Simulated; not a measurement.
Reactions of C$_{3}$H$_{7}$BO$_{2}$, SMILES `CB(C)OC=O`.

Program: an electronic-structure code. Geometries: PBE0-D4/def2-TZVP. ΔE: electronic, gas phase. CCSD(T)/CBS is the MP2 limit (def2-TZVPP, def2-QZVPP) plus CCSD(T) − MP2 in def2-TZVPP, frozen cores. This one scheme is used for every species. For As, Ge outer-core shells are correlated without core-valence functions, which leaves a few kJ/mol of doubt a bond. Scalar relativity is left out up to krypton. Each species was taken in one conformer, which may not be the lowest.

**Question.** Order these by ΔE at CCSD(T)/CBS, lowest first. (Estimate.)
A. `CB(C)OC=O` + `N[AsH]O` → `CN[AsH]O` + `CBOC=O`
B. `CB(C)OC=O` + `N[SiH3]` → `CB(C)[SiH2]N` + `O=CO`
C. `CB(C)OC=O` + `BCB` → `CBOC=O` + `BC(B)C`
D. `CB(C)OC=O` + `CCCCCCC` → `CCCCCCCC=O` + `CB(C)O`
E. `CB(C)OC=O` + tert-butanol → `CC(C)(C)OC=O` + `CB(C)O`
F. `CB(C)OC=O` + `CC=S` → `CB(C)C=S` + `COC=O`
G. `CB(C)OC=O` + `C[CH2][GeH3]` → `C[B](C)[GeH3]` + `CCOC=O`
H. `CB(C)OC=O` + `C[SiH3]` → `CB(C)[SiH3]` + `COC=O`

**Answer.** E (-37.0 kJ/mol), D (+10.9 kJ/mol), C (+57.0 kJ/mol), A (+80.9 kJ/mol), B (+139.5 kJ/mol), F (+153.4 kJ/mol), G (+168.0 kJ/mol), H (+214.1 kJ/mol).

Largest T1 diagnostic: 0.016, for `O=CO`.

Wall times of runs on species here: PBE0-D4/def2-TZVP vibrational analysis (15 runs), 15 s to 3.7 min each. They ran on 2 to 4 threads of various AMD EPYC, Arm Neoverse and Intel Xeon processors (where recorded). Some shared hosts; development build.
